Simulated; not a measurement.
Es46+, 53 electrons, occupied as [Kr] 4d10 4f7.

Calculated with a radial shooting solver on a logarithmic mesh with Libxc functionals: scalar-relativistic Kohn-Sham, r2SCAN, spin-polarised, spherical densities, finite nucleus; open shells are filled with parallel spins first (spin-orbit coupling, left out, can overturn this in heavy ions); meta-GGA in the generalised Kohn-Sham scheme; Fermi nuclear charge, rms radius 5.85 fm (estimated from 0.836 A^(1/3) + 0.57 fm).

Energy parts (eV):
total: -883984.33
kinetic: 1081360.32
electron-nucleus: -2163637.75
Hartree: 210798.44
exchange-correlation: -12505.35

Orbitals (lengths in bohr, moments of r in powers of bohr; <r^-3> diverges for s and p1/2; r(max) is where P^2 peaks; r(90%) holds 90 % of the orbital's charge):
orbital,occ.,eigenvalue (eV),<1/r>,r(max),r(90%),<r^-3>
1s up,1,-141128.3,140.8,0.007063,0.0228,-
1s down,1,-141128.3,140.8,0.007063,0.0228,-
2s up,1,-28795.59,33.28,0.04295,0.0802,-
2s down,1,-28795.34,33.29,0.04295,0.0802,-
2p up,3,-23632.79,26.57,0.03755,0.0799,65400
2p down,3,-23632.42,26.57,0.03755,0.0799,65410
3s up,1,-8895.281,12.22,0.1220,0.194,-
3s down,1,-8879.009,12.25,0.1219,0.193,-
3p up,3,-7477.653,10.37,0.1266,0.206,16520
3p down,3,-7459.868,10.39,0.1264,0.205,16590
3d up,5,-6389.315,9.515,0.1039,0.194,1702
3d down,5,-6375.589,9.533,0.1038,0.193,1710
4s up,1,-3664.223,5.562,0.2661,0.390,-
4s down,1,-3642.158,5.539,0.2664,0.391,-
4p up,3,-3176.342,4.862,0.2854,0.422,5027
4p down,3,-3156.571,4.841,0.2858,0.423,4975
4d up,5,-2749.227,4.455,0.2843,0.435,500.0
4d down,5,-2728.952,4.434,0.2847,0.436,494.1
4f up,7,-2346.757,4.164,0.2372,0.415,121.6
4f down,0,-2321.619,4.151,0.2379,0.418,120.9
5s up,0,-1938.450,2.997,0.4995,0.687,-
5s down,0,-1926.373,2.986,0.5009,0.689,-
5p up,0,-1736.614,2.687,0.5392,0.740,1960
5p down,0,-1725.490,2.675,0.5410,0.743,1940

The highest occupied level is 4f up at -2346.8 eV. Summed over all electrons, <r^2> = 2.770 bohr^2, which gives a Langevin (diamagnetic) susceptibility term of -2.19 x 10^-6 cm^3/mol. The spin density at the nucleus is -183.6 e/bohr^3 (1s 0.4, 2s -41.2, 3s -689.1, 4s 546.5). The electron density at the nucleus is 1.253e+07 e/bohr^3 (large components only).

The calculation behind this took 0.26 s of wall time on one thread (processor not recorded).
